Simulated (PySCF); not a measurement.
PaC: frontier orbitals

PBE at R = 1.878 Å; PySCF, spin-free X2C with a Gaussian nucleus, basis sets Pa ANO-RCC-VDZP, C ANO-RCC-VDZP. State: quartet, about 1.8 electrons in the 5f shell (Mulliken), real f orbitals that mix terms. Only the outer orbitals are listed, counted within each symmetry.

| spin | orbital | occ. | ε (eV) | on Pa (%) | main shells (%) |
| --- | --- | --- | --- | --- | --- |
| α | 17σ | 1 | -10.45 | 32 | 68 C s, 15 Pa d |
| α | 10π | 1 | -4.81 | 52 | 48 C p, 35 Pa d, 17 Pa f |
| α | 18σ | 1 | -4.76 | 46 | 49 C p, 18 Pa f, 14 Pa d |
| α | 10π | 1 | -4.71 | 51 | 49 C p, 35 Pa d, 16 Pa f |
| α | 19σ | 1 | -4.02 | 97 | 76 Pa s, 13 Pa d, 8 Pa p |
| α | 2φ | 1 | -3.16 | 100 | 85 Pa f, 14 Pa d |
| α | 5δ | 0 | -3.09 | 99 | 62 Pa f, 33 Pa d |
| α | 11π | 0 | -3.07 | 100 | 68 Pa f, 30 Pa d |
| α | 5δ | 0 | -3.07 | 100 | 61 Pa f, 39 Pa d |
| β | 9π | 1 | -21.78 | 99 | 99 Pa p |
| β | 17σ | 1 | -9.58 | 34 | 66 C s, 16 Pa d, 9 Pa s |
| β | 10π | 1 | -4.50 | 50 | 49 C p, 31 Pa d, 19 Pa f |
| β | 10π | 1 | -4.37 | 49 | 51 C p, 33 Pa d, 15 Pa f |
| β | 18σ | 0 | -3.22 | 61 | 38 C p, 28 Pa f, 14 Pa p |
| β | 19σ | 0 | -2.98 | 93 | 72 Pa s, 12 Pa p, 9 Pa d |
| β | 11π | 0 | -2.41 | 100 | 71 Pa f, 28 Pa d |

**Question.** Which are the highest filled and the lowest empty level, where do they sit, and how wide is the gap?

**Answer.** Highest filled α 2φ at -3.16 eV (in %: 85 Pa f, 14 Pa d); lowest empty β 18σ at -3.22 eV (in %: 38 C p, 28 Pa f, 14 Pa p); the gap at PBE is -0.06 eV.

| Item | Value |
| --- | --- |
| bond order (Mayer) | 3.31 |
| ⟨S²⟩ | 3.758 |
| charge on Pa (Mulliken, basis-dependent) | 0.20 |
| charge on Pa (Löwdin, basis-dependent) | 0.24 |
| dipole moment (positive dipole means Pa(−)C(+)) | -4.27 D |

These are scalar-relativistic numbers at best; spin–orbit coupling would shift them, the dissociation energy most. Counting both spins, an empty level lies below a filled one in this solution, because spin and occupation are held. With d or f electrons several states lie close, and the lowest PBE0 determinant need not be the measured ground state.
